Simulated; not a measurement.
Reactions of CH8B2SSi (`BS[SiH2]BC`).

Computed with an electronic-structure code on PBE0-D4/def2-TZVP structures; ΔE is electronic, products minus reactants. CBS: MP2 limit from def2 TZ/QZ plus the TZ coupled-cluster correction, frozen cores. This one scheme is used for every species. DFT in def2-TZVPP. One conformer a species, not always the lowest.

```
                                                                 reaction  MP2/CBS(def2) (kcal/mol)  B2PLYP (kcal/mol)
                                  `BS[SiH2]BC` + H₂S → `CB[SiH2]S` + `BS`                      -0.8               -2.0
                                  `BS[SiH2]BC` + H₂O → `CB[SiH2]O` + `BS`                      -4.1               -8.4
                    `BS[SiH2]BC` + acetic acid → `CBOC(C)=O` + `BS[SiH3]`                     -31.4              -32.4
                    `BS[SiH2]BC` + dimethylamine → `BN(C)C` + `CB[SiH2]S`                     -16.3              -17.0
                            `BS[SiH2]BC` + `O=CO` → `CBOC=O` + `BS[SiH3]`                     -31.1              -32.1
                    `BS[SiH2]BC` + dimethylamine → `CBN(C)C` + `BS[SiH3]`                     -41.6              -40.9
`BS[SiH2]BC` + `C[SiH2][Si](F)(F)F` → `BS[SiH2][SiH2]C` + `CB[Si](F)(F)F`                      -1.8               -1.5
                `BS[SiH2]BC` + `CN[SiH2]F` → `BN(C)[SiH2]F` + `CB[SiH2]S`                      -9.9              -10.4
                      `BS[SiH2]BC` + `OC(F)Cl` → `BOC(F)Cl` + `CB[SiH2]S`                      -6.6               -8.3
                                    `BS[SiH2]BC` + H₂ → `BS[SiH3]` + `BC`                      -7.4               -9.8
```

(1) Give the CCSD(T)/CBS values in the same order. (Best estimate.)

Largest T1 diagnostic: 0.016, for `O=CO`.

Results:

(1) Computed: -1.2, -5.3, -30.9, -16.7, -30.6, -40.2, -1.7, -10.5, -7.5, -7.5 kcal/mol.

Wall-clock times of runs on species here (2 to 15 atoms): PBE0-D4/def2-TZVPP single point (23 runs), 0.05 to 6.5 s each on 2 to 4 threads; PBE0-D4/def2-TZVP vibrational analysis (20 runs), 0.15 s to 5 min each on 2 to 4 threads, plus one NVIDIA H100 GPU for one of the runs. They ran on various AMD EPYC, Arm Neoverse and Intel Xeon processors (where recorded). Some hosts and some GPUs were shared, so the times are rough. The program was a development build.
